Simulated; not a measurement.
A set of 12 reactions (substitution), with CCSD(T)/CBS values in kJ/mol:

```
                                                                        reaction     ΔE
                          `C=C[Si](F)(Cl)Cl` + `CCO` → `C=COCC` + `F[SiH](Cl)Cl`   53.3
             `C[CH2][Sn][Cl]` + `O[SiH](S)Cl` → `CO[SiH](S)Cl` + `[CH3][Sn][Cl]`   46.5
                                       `CC(F)BF` + `N#CCCO` → `COCCC#N` + `FBCF`   57.5
                     `CBC(C)Cl` + `N[SiH2][AlH2]` → `CN[SiH2][AlH2]` + `BC(C)Cl`   91.3
              `CC[SiH2]O` + `C[NH][GaH][CH3]` → `CC[N](C)[GaH][CH3]` + `O[SiH3]`   55.9
                          `C[O][SnH3]` + `N=C(N)O` → `C/N=C(\N)O` + `[OH][SnH3]`  -39.4
`CC[Se]C=N` + `C[NH][Hf]([F])([F])[F]` → `C[N](C)[Hf]([F])([F])[F]` + `C[Se]C=N`   34.2
                         `CC[NH][SnH3]` + `N=C(N)S` → `CSC(=N)N` + `C[NH][SnH3]`   15.3
                                             `C=C(O)S` + `SS` → `C=C(O)SS` + H₂S  -18.7
                           `O=COC[SiH2]S` + `CB(C)O` → `CB(C)OC=O` + `OC[SiH2]S`   39.8
                   `CC[Si](N)(O)F` + `OB(O)[TeH]` → `CC[Te]B(O)O` + `N[SiH](O)F`   24.7
          `[CH3][SnH]([OH])[AlH2]` + `CC(N)=S` → `CNC(C)=S` + `[OH][SnH2][AlH2]`   61.2
```

Computed with an electronic-structure code on PBE0-D4/def2-TZVP structures; ΔE is electronic, products minus reactants. CCSD(T)/CBS is the MP2 limit (def2-TZVPP, def2-QZVPP) plus CCSD(T) − MP2 in def2-TZVPP, frozen cores. This one scheme is used for every species. Functionals use def2-TZVPP. B3LYP here is the variant with VWN-RPA as its local correlation; programs differ in this. Elements past krypton have def2 core potentials. For Ga, Hf, Se, Sn, Te outer-core shells are correlated without core-valence functions, which leaves a few kJ/mol of doubt a bond. Scalar relativity is left out up to krypton. Each species was taken in one conformer, which may not be the lowest. Close contacts that the SMILES don't draw, and that count in the energies: Cl···B 2.30 Å in `CBC(C)Cl`; Cl···B 2.13 Å in `BC(C)Cl`.

Problem. Give the mean, mean absolute and largest difference (level minus CCSD(T)/CBS, kJ/mol) for: PBE-D4, r2SCAN-D4, PBE0-D4, B3LYP-D4, ωB97X-V, ωB97M-V, PBE, PBE0, HF/def2-TZVPP, SCS-MP2/def2-TZVPP, CCSD(T)/def2-TZVPP, MP2/def2-QZVPP, SCS-MP2/def2-QZVPP, MP2/CBS(def2). (Estimate.)

Solution. The calculation gave: 
```tsv
level	mean	mean absolute	largest
PBE-D4	-2.9	5.0	-10.2
r2SCAN-D4	-1.4	4.6	11.3
PBE0-D4	-1.6	3.9	10.2
B3LYP-D4	-2.8	4.6	-8.7
ωB97X-V	-2.4	4.6	-9.7
ωB97M-V	-0.6	3.4	10.9
PBE	-2.1	5.2	-13.0
PBE0	-0.9	4.0	10.6
HF/def2-TZVPP	-0.6	7.8	-15.5
SCS-MP2/def2-TZVPP	-1.9	2.2	-4.1
CCSD(T)/def2-TZVPP	-1.3	2.4	-4.1
MP2/def2-QZVPP	-0.3	2.5	-5.1
SCS-MP2/def2-QZVPP	-1.1	1.3	-4.1
MP2/CBS(def2)	0.3	3.2	-6.1
```

The largest T1 diagnostic in the set is 0.016, for `CC(N)=S` (customary mark 0.02).

CCSD(T)/CBS is a level of theory with its own doubt, and the functionals carry their triple-zeta basis error, so these figures describe this set and don't rank the functionals.

Wall-clock times of runs on species here (3 to 18 atoms): PBE-D4/def2-TZVPP single point (48 runs), 0.2 to 15 s each on 2 to 4 threads, plus one NVIDIA H100 GPU for 5 of the runs; B3LYP-D4/def2-TZVPP single point (48 runs), 0.25 to 17 s each on 2 to 4 threads, plus one NVIDIA H100 GPU for 5 of the runs; B97M-V/def2-TZVPP single point (36 runs), 0.55 to 21 s each on 2 to 4 threads, plus one NVIDIA H100 GPU for 2 of the runs; CCSD(T)/def2-QZVPP single point (4 runs), 8 s to 1.9 min each on 2 to 4 threads, plus one NVIDIA H100 GPU for one of the runs; PBE0-D4/def2-TZVP relaxation (48 runs), 0.6 s to 3.6 min each on 2 to 4 threads, plus one NVIDIA H100 GPU for 6 of the runs; PBE0-D4/def2-TZVP vibrational analysis (35 runs), 2.9 s to 4.3 min each on 2 to 4 threads, plus one NVIDIA H100 GPU for 2 of the runs. They ran on various AMD EPYC, Arm Neoverse and Intel Xeon processors (where recorded). Some hosts and some GPUs were shared, and the program was a development build.
